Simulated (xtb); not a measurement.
xtb input (GFN2-xTB):

```bash
xtb mol.xyz --gfn 2 --ohess tight --chrg -1 --uhf 0
```
mol.xyz:
```
3

Sb     0.04935041    -0.01217695     1.09563561
Cl     0.93574973    -1.50734251    -0.55599681
Cl    -0.96800249     1.43091883    -0.50691139
```

Output:

```
           -------------------------------------------------
          |                Calculation Setup                |
           -------------------------------------------------

           -------------------------------------------------
          |                 G F N 2 - x T B                 |
           -------------------------------------------------

        Reference                      10.1021/acs.jctc.8b01176
      * Hamiltonian:
        H0-scaling (s, p, d)           1.850000    2.230000    2.230000
        zeta-weighting                 0.500000
      * Dispersion:
        s8                             2.700000
        a1                             0.520000
        a2                             5.000000
        s9                             5.000000
      * Repulsion:
        kExp                           1.500000    1.000000
        rExp                           1.000000
      * Coulomb:
        alpha                          2.000000
        third order                    shell-resolved
        anisotropic                    true
        a3                             3.000000
        a5                             4.000000
        cn-shift                       1.200000
        cn-exp                         4.000000
        max-rad                        5.000000

          ...................................................
          :                      SETUP                      :
          :.................................................:
          :  # basis functions                  30          :
          :  # atomic orbitals                  27          :
          :  # shells                            9          :
          :  # electrons                        20          :
          :  max. iterations                   250          :
          :  Hamiltonian                  GFN2-xTB          :
          :  restarted?                      false          :
          :  GBSA solvation                  false          :
          :  PC potential                    false          :
          :  electronic temp.          300.0000000     K    :
          :  accuracy                    1.0000000          :
          :  -> integral cutoff          0.2500000E+02      :
          :  -> integral neglect         0.1000000E-07      :
          :  -> SCF convergence          0.1000000E-05 Eh   :
          :  -> wf. convergence          0.1000000E-03 e    :
          :  Broyden damping             0.4000000          :
          :  net charge                         -1          :
          :  unpaired electrons                  0          :
          ...................................................

 iter      E             dE          RMSdq      gap      omega  full diag
   1    -11.6036535 -0.116037E+02  0.271E+01    1.80       0.0  T
   2    -11.6341634 -0.305099E-01  0.104E+01    2.11       1.0  T
   3    -11.6344564 -0.292981E-03  0.318E+00    2.22       1.0  T
   4    -11.6346244 -0.168008E-03  0.324E-01    2.25       1.0  T
   5    -11.6346557 -0.313049E-04  0.240E-01    2.26       1.0  T
   6    -11.6346887 -0.329862E-04  0.630E-02    2.26       1.0  T
[...]
     2  17 Cl   0.750 --     1 Sb   0.740
     3  17 Cl   0.751 --     1 Sb   0.741
 ---------------------------------------------------------------------------

Topologies differ in total number of bonds
Writing topology from bond orders to xtbtopo.mol

molecular dipole:
                 x           y           z       tot (Debye)
 q only:        0.049       0.075       1.408
   full:        0.040       0.072       1.201       3.059
molecular quadrupole (traceless):
                xx          xy          yy          xz          yz          zz
 q only:        1.169      11.017      -8.706       0.156      -0.387       7.537
  q+dip:        1.549      12.510      -9.660       0.142      -0.413       8.111
   full:       -0.568      10.059      -9.591       0.350      -0.284      10.159

           -------------------------------------------------
          |                Geometry Summary                 |
           -------------------------------------------------

      molecular mass/u    :      192.6656588
   center of mass at/Å    :        0.0258093      -0.0235238       0.4851455
  moments of inertia/u·Å² :        0.1132197E+03   0.2797701E+03   0.3929898E+03
rotational constants/cm⁻¹ :        0.1488932E+00   0.6025530E-01   0.4289585E-01

           -------------------------------------------------
          |               Frequency Printout                |
           -------------------------------------------------
 projected vibrational frequencies (cm⁻¹)
eigval :       -0.00    -0.00    -0.00     0.00     0.00     0.00
eigval :       62.20   212.60   246.45
 reduced masses (amu)
   1: 56.98   2: 47.48   3: 93.51   4:110.22   5: 71.62   6: 37.46   7: 47.70   8: 58.07
   9: 54.97
 IR intensities (km·mol⁻¹)
   1:  5.96   2:  8.83   3:  3.20   4:  0.83   5:  4.29   6:  6.02   7:  1.92   8:127.26
   9: 53.43
 Raman intensities (Ä⁴*amu⁻¹)
   1:  0.00   2:  0.00   3:  0.00   4:  0.00   5:  0.00   6:  0.00   7:  0.00   8:  0.00
   9:  0.00
 output can be read by thermo (or use thermo option).
 writing <g98.out> molden fake output.
 recommended (thermochemical) frequency scaling factor: 1.0
           -------------------------------------------------
          |             Thermodynamic Functions             |
           -------------------------------------------------

c2v symmetry found (for desy threshold:  0.10E+00) used in thermo

          ...................................................
          :                      SETUP                      :
          :.................................................:
          :  # frequencies                           3      :
          :  # imaginary freq.                       0      :
          :  linear?                             false      :
          :  only rotor calc.                    false      :
          :  symmetry                              c2v      :
          :  rotational number                       2      :
          :  scaling factor                  1.0000000      :
          :  rotor cutoff                   50.0000000 cm⁻¹ :
          :  imag. cutoff                  -20.0000000 cm⁻¹ :
          :.................................................:

    mode    ω/cm⁻¹     T·S(HO)/kcal·mol⁻¹    T·S(FR)/kcal·mol⁻¹   T·S(vib)
   ------------------------------------------------------------------------
       1     62.20    -1.30775 ( 70.54%)    -0.99158 ( 29.46%)    -1.21461
       2    212.60    -0.60262 ( 99.70%)    -0.62768 (  0.30%)    -0.60270
       3    246.45    -0.52351 ( 99.83%)    -0.58393 (  0.17%)    -0.52361
Note: The following floating-point exceptions are signalling: IEEE_UNDERFLOW_FLAG IEEE_DENORMAL
normal termination of xtb
   ------------------------------------------------------------------------

   temp. (K)  partition function   enthalpy   heat capacity  entropy
                                   cal/mol     cal/K/mol   cal/K/mol   J/K/mol
 298.15  VIB   8.64                 1156.087      5.271      7.852
         ROT  0.135E+06              888.752      2.981     26.453
         INT  0.116E+07             2044.839      8.252     34.305
         TR   0.259E+28             1481.254      4.968     41.654
         TOT                        3526.0930    13.2197    75.9585   317.8102

       T/K    H(0)-H(T)+PV         H(T)/Eh          T*S/Eh         G(T)/Eh
   ------------------------------------------------------------------------
    298.15    0.561919E-02    0.680668E-02    0.360903E-01   -0.292836E-01
   ------------------------------------------------------------------------

         :::::::::::::::::::::::::::::::::::::::::::::::::::::
         ::                  THERMODYNAMIC                  ::
         :::::::::::::::::::::::::::::::::::::::::::::::::::::
         :: total free energy         -11.667821945478 Eh   ::
         ::.................................................::
         :: total energy              -11.638538306347 Eh   ::
         :: zero point energy           0.001187492473 Eh   ::
         :: G(RRHO) w/o ZPVE           -0.030471131604 Eh   ::
         :: G(RRHO) contrib.           -0.029283639131 Eh   ::
         :::::::::::::::::::::::::::::::::::::::::::::::::::::

optimized geometry written to: xtbopt.xyz

           -------------------------------------------------
          | TOTAL ENERGY              -11.638538306347 Eh   |
          | TOTAL ENTHALPY            -11.631731627007 Eh   |
          | TOTAL FREE ENERGY         -11.667821945478 Eh   |
          | GRADIENT NORM               0.000062962017 Eh/α |
          | HOMO-LUMO GAP               1.774077592500 eV   |
           -------------------------------------------------

------------------------------------------------------------------------
------------------------------------------------------------------------
 total:
 SCF:
 ANC optimizer:
 analytical hessian:
```
